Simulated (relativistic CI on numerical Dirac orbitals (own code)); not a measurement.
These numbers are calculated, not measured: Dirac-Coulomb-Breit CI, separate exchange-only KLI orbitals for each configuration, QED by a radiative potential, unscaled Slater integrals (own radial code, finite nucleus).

The strongest absorption lines from the ground level of an ion, among the configurations computed and to levels below about 5010 eV (vacuum wavelength in nm, gf): 0.24763 (0.33), 0.24800 (1.2), 0.24831 (1.2), 0.26760 (0.97), 0.26768 (0.73), 0.26811 (0.49), 1.1464 (1.9), 1.1960 (1.3).

Q: Which ion is it?
A. Lv XCII
B. Mt LXXXVII
C. Mt LXXXV
D. No LXXVIII

A: C. Mt LXXXV has 25 electrons and the ground level 3s2 3p6 3d7 4F_9/2; the strongest line goes to 3s2 3p5 3d8 2F°_7/2. The pattern of lines fixes the number of electrons, and along that sequence the line energies rise steadily with the charge (about as its square where n changes within one kind of shell, about linearly where n is kept but much faster in heavy ions where fine structure, which grows about as Z⁴, sets the gap, and irregularly where shells cross), which fixes Z. Configurations outside the model, such as inner-shell arrays, can give stronger lines. At this charge energies of transitions that change n are usually good to better than 1 %, and those within a shell (Δn = 0) to a few per cent.

LS names give the leading component of a level, which can be under half, so a name can repeat, a term be missing and a line seem to break the LS rules.

Cost: the run behind this took 2.5 s (wall time) on one thread (processor not recorded).
